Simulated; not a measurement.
A set of 12 reactions (hydrolysis), with CCSD(T)/CBS values in kJ/mol:

```
                                                  reaction      ΔE
                           `CC=C=N` + H₂O → `N=C=CO` + CH₄    70.1
      `F[SiH2]C[SiH](F)F` + H₂O → `OC[SiH2]F` + `F[SiH2]F`   141.6
                   `SCc1ccccc1` + H₂O → `OCS` + `c1ccccc1`    66.8
         `B[SiH2]CS[SiH3]` + H₂O → `B[SiH2]O` + `CS[SiH3]`   -85.8
                       `C#CC[SiH3]` + H₂O → `C#CCO` + SiH₄    97.1
                         `C=CCSCC` + H₂O → `CCO` + `C=CCS`    57.1
                       `C#CCCCCC` + H₂O → `C#CCO` + `CCCC`    63.0
                       `C=C(F)BC` + H₂O → `C=C(O)F` + `BC`    78.9
                     `C=C(N)SBO` + H₂O → `OBO` + `C=C(N)S`   -40.3
`C[SiH](O)[Si](O)(O)O` + H₂O → `C[SiH](O)O` + `O[SiH](O)O`  -132.2
                   `CCCC#CCCCC` + H₂O → `CCCO` + `CC#CCCC`    51.6
  `C[SiH](N)[AlH][Cl]` + H₂O → `C[SiH](N)O` + `[AlH2][Cl]`  -115.2
```

Isolated molecules relaxed with PBE0-D4/def2-TZVP; ΔE leaves out vibrations. CCSD(T)/CBS adds triple-zeta CCSD(T) − MP2 to the extrapolated MP2 energy (def2 sets, frozen cores). This one scheme is used for every species. Functionals use def2-TZVPP. B3LYP here is the variant with VWN-RPA as its local correlation; programs differ in this. One conformer a species, not always the lowest.

(1) Give the mean, mean absolute and largest difference (level minus CCSD(T)/CBS, kJ/mol) for: PBE-D4, PBE0-D4, B3LYP-D4, ωB97X-V, ωB97M-V, B2PLYP, PBE, r2SCAN, SCS-MP2/def2-TZVPP, HF/def2-QZVPP, MP2/def2-QZVPP, SCS-MP2/def2-QZVPP, MP2/CBS(def2), CCSD/CBS(def2). (Estimate.)

The largest T1 diagnostic in the set is 0.014, for `N=C=CO` (customary mark 0.02).

CCSD(T)/CBS is a level of theory with its own doubt, and the functionals carry their triple-zeta basis error, so these figures describe this set and don't rank the functionals.

Answers

(1) The calculation gave: 
```csv
level,mean,mean absolute,largest
PBE-D4,-2.0,11.3,25.2
PBE0-D4,-1.9,7.5,15.9
B3LYP-D4,-8.2,8.9,-13.3
ωB97X-V,-9.4,9.7,-17.9
ωB97M-V,-7.9,7.9,-13.3
B2PLYP,-11.7,11.7,-14.9
PBE,-8.1,14.0,-19.9
r2SCAN,-9.5,9.5,-16.7
SCS-MP2/def2-TZVPP,-6.3,6.3,-12.9
HF/def2-QZVPP,-25.8,25.8,-36.0
MP2/def2-QZVPP,3.3,6.1,10.6
SCS-MP2/def2-QZVPP,-3.9,4.4,-11.6
MP2/CBS(def2),5.1,7.2,11.7
CCSD/CBS(def2),-2.9,3.1,-6.2
```

Wall times of runs on species here (3 to 25 atoms): PBE-D4/def2-TZVPP single point (36 runs), 0.25 to 14 s each on 2 to 4 threads, plus one NVIDIA H100 GPU for 6 of the runs; B97M-V/def2-TZVPP single point (32 runs), 0.55 to 20 s each on 2 to 4 threads, plus one NVIDIA H100 GPU for 5 of the runs; MP2/def2-QZVPP single point (28 runs), 3.5 to 39 s each on 2 to 4 threads, plus one NVIDIA H100 GPU for 7 of the runs; PBE0-D4/def2-TZVP vibrational analysis (29 runs), 0.8 s to 3.7 min each on 2 to 4 threads, plus one NVIDIA H100 GPU for 3 of the runs. They ran on various AMD EPYC, Arm Neoverse and Intel Xeon processors (where recorded). Some hosts and some GPUs were shared with other jobs. The program was a development build.
